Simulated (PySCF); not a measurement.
Species: ZnMe2(NCMe)2, C6H12N2Zn (singlet state).
Cartesian coordinates in Å at the PBE0-D3(BJ)/def2-SVP level; atoms count from 1:
```xyz
21
C6H12N2Zn angstrom
Zn     0.8068   -0.0281    0.7706
C      0.1291   -0.1349    2.6281
H     -0.9740   -0.1289    2.6515
H      0.4734    0.7085    3.2516
H      0.4601   -1.0583    3.1355
C      2.1835    0.0654   -0.6543
H      1.7228    0.1138   -1.6563
H      2.8527   -0.8132   -0.6479
H      2.8315    0.9540   -0.5518
N     -0.5809    1.6980   -0.1144
C     -0.7412    2.7799   -0.4859
C     -0.9255    4.1407   -0.9525
H     -1.8988    4.5293   -0.6213
H     -0.8823    4.1720   -2.0505
H     -0.1302    4.7837   -0.5486
N     -0.5411   -1.7409   -0.2107
C     -0.7485   -2.8511   -0.4530
C     -0.9968   -4.2486   -0.7501
H     -1.0033   -4.4099   -1.8375
H     -1.9672   -4.5579   -0.3368
H     -0.2068   -4.8701   -0.3044
```

Computed at PBE0/pcSseg-1 (pcSseg-2 on Zn) (PySCF, non-relativistic), with Q(67Zn) = 0.15 b, Q(14N) = 0.02044 b: Zn1, 67Zn (I = 5/2): χzz = -99.75 MHz, η = 0.140; N10, 14N (I = 1): χzz = -3.910 MHz, η = 0.007.

Q: Find the zero-field quadrupole resonance frequencies of 67Zn at Zn1.

A: From the eigenvalues of H = χ/[4I(2I − 1)] × [3Iz² − I(I + 1) + η(Ix² − Iy²)], steps between neighbouring levels, labelled as for η = 0: ±1/2↔±3/2 15.28 MHz, ±3/2↔±5/2 29.81 MHz (zinc bonded to 2 C and 2 N).

Q: Find the zero-field quadrupole resonance frequencies of 14N at N10.

A: From ν± = (3/4)|χ|(1 ± η/3) and ν0 = |χ|η/2: ν+ 2.939 MHz, ν− 2.925 MHz, ν0 0.014 MHz (nitrogen bonded to C and Zn).

In a crystal, neighbours and librations shift these lines. Geometry: PBE0-D3(BJ)/def2-SVP; no solvent, vibrations or thermal averaging. With a basis this small, the couplings can be 20 % off. Field gradients at transition-metal nuclei can change strongly with the functional.

The run behind these numbers computed NMR shieldings as well. Time: 48 s wall, 1.9 min CPU (grids of density and orbitals included); peak memory 2.2 GiB. Hardware: 2 threads, Intel Xeon Platinum 8488C (x86_64), no GPU, on a shared host.
